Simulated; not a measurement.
The seaborgium ion Sg+, 105 electrons, occupied as [Rn] 5f14 6d3 7s2 (the NIST ground configuration). All-electron calculation, Dirac Kohn-Sham, revPBE, spin-unpolarised, spherical densities, finite nucleus; open shells fill j = l - 1/2 first; Fermi nuclear charge, rms radius 5.97 fm (estimated from 0.836 A^(1/3) + 0.57 fm). Program: a radial shooting solver on a logarithmic mesh with Libxc functionals.

Normalised radial functions P(r) = r R(r) (large component), r in bohr:

```
   r/bohr * 6s1/2, o 5f7/2, + 7s1/2 (the largest magnitude, 1.17, reaches the edge; | marks zero, & curves that meet)
0.0005551                             o+*
0.0006515                             o+*
0.0007645                             o+*
0.0008972                             o+ *
 0.001053                             o+ *
 0.001236                             o+ *
  0.00145                             o+ *
 0.001701                             o+ *
 0.001997                             o+  *
 0.002343                             o+  *
  0.00275                             o+  *
 0.003227                             o+  *
 0.003787                             o+  *
 0.004444                             o+  *
 0.005215                             o+  *
  0.00612                             o+ *
 0.007181                             o+ *
 0.008427                             o+*
  0.00989                             &*
  0.01161                             &
  0.01362                            *&
  0.01598                          * +o
  0.01876                         *  +o
  0.02201                        *  + o
  0.02583                       *   + o
  0.03031                       *   + o
  0.03557                        *  + |o
  0.04174                          * +|o
  0.04898                             &o
  0.05748                             |+o*
  0.06746                             | +o  *
  0.07916                             |  + o  *
   0.0929                             |  +   o*
    0.109                             | +  *   o
   0.1279                             &           o
   0.1501                        *  + |             o
   0.1762                   *      +  |              o
   0.2067                  *      +   |             o
   0.2426                      *    + |           o
   0.2847                             +*     o
   0.3341                             o  +     *
   0.3921                     o       |    +         *
   0.4601             o               |    +        *
     0.54       o                     | +   *
   0.6336   o                    * +  |
   0.7436  o         *          +     |
   0.8726    &                +       |
    1.024  *     o             +      |
    1.202     *      o              + |
     1.41           *     o           |  +
    1.655                 *   o       |        +
    1.942                       *o    |             +
    2.279                          &  |               +
    2.674                           o*|               +
    3.138                            o*             +
    3.683                             &          +
    4.322                             &      +
    5.072                             &   +
    5.952                             & +
    6.985                             &+
    8.197                             &
    9.619                             &
    11.29                             &
```

6s1/2: eigenvalue -98.165 eV, 5 radial nodes at r = 0.0116, 0.0498, 0.129, 0.281, 0.591 bohr, <r> = 1.08 bohr, 90 % of the charge inside 1.54 bohr. 5f7/2: eigenvalue -35.937 eV, 1 radial node at r = 0.335 bohr, <r> = 0.877 bohr, 90 % of the charge inside 1.36 bohr. 7s1/2: eigenvalue -13.854 eV, 6 radial nodes at r = 0.0116, 0.0498, 0.129, 0.279, 0.575, 1.29 bohr, <r> = 2.81 bohr, 90 % of the charge inside 4.07 bohr.

Run time: the calculation behind this needed 0.3 s on one thread (processor not recorded).
